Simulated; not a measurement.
Reactions of Cl2HInS (`[SH][In]([Cl])[Cl]`).

Isolated molecules relaxed with PBE0-D4/def2-TZVP; ΔE leaves out vibrations. CBS: MP2 limit from def2 TZ/QZ plus the TZ coupled-cluster correction, frozen cores. This one scheme is used for every species, atoms too. Functionals use def2-TZVPP. Open shells (•) are unrestricted, without spin–orbit coupling. Spin–orbit coupling would lower the free atoms: a little for Cl, S; strongly for In. def2 core potentials past Kr. Bonds to In are less sure, by a few kJ/mol each and by 10 to 20 or more in all where they break to atoms, as the def2 sets lack core-valence functions. Each species was taken in one conformer, which may not be the lowest.

```tsv
reaction	CCSD(T)/CBS(def2) (kJ/mol)
`[SH][In]([Cl])[Cl]` → Cl• + `[SH][In][Cl]`•	?
`[SH][In]([Cl])[Cl]` + NH₃ → `[NH2][In]([Cl])[Cl]` + H₂S	77
`[SH][In]([Cl])[Cl]` + `O[SiH3]` → `[SiH3][O][In]([Cl])[Cl]` + H₂S	50
`[SH][In]([Cl])[Cl]` + H₂O → `[OH][In]([SH])[Cl]` + HCl	85
`[SH][In]([Cl])[Cl]` + `O[SiH3]` → `[SiH3][O][In]([SH])[Cl]` + HCl	65
`[SH][In]([Cl])[Cl]` → 2 Cl• + H• + In• + S•	1310
`[SH][In]([Cl])[Cl]` + `[SiH3]N[SiH3]` → `[SiH3][N]([SiH3])[In]([Cl])[Cl]` + H₂S	?
`[SH][In]([Cl])[Cl]` + CH₃OH → `C[O][In]([Cl])[Cl]` + H₂S	70
`[SH][In]([Cl])[Cl]` + H₂S → `[SH][In]([SH])[Cl]` + HCl	20
`[SH][In]([Cl])[Cl]` + CH₄ → `[CH3][In]([SH])[Cl]` + HCl	?
```

**Question.** Fill in the missing values. (Best estimate.)

**Answer.** Computed: `[SH][In]([Cl])[Cl]` → Cl• + `[SH][In][Cl]`•: +381.2 kJ/mol; `[SH][In]([Cl])[Cl]` + `[SiH3]N[SiH3]` → `[SiH3][N]([SiH3])[In]([Cl])[Cl]` + H₂S: +56.1 kJ/mol; `[SH][In]([Cl])[Cl]` + CH₄ → `[CH3][In]([SH])[Cl]` + HCl: +119.2 kJ/mol.

Largest T1 diagnostic: 0.018, for `[SH][In][Cl]`•.

Wall-clock times of runs on species here (2 to 12 atoms): PBE0-D4/def2-TZVPP single point (18 runs), 0.2 to 7 s each on 2 to 4 threads, plus one NVIDIA H100 GPU for one of the runs; PBE0-D4/def2-TZVP vibrational analysis (16 runs), 0.8 s to 4 min each on 2 to 4 threads, plus one NVIDIA H100 GPU for one of the runs. They ran on various AMD EPYC and Arm Neoverse processors (where recorded). Some hosts and some GPUs were shared, and the program was a development build.
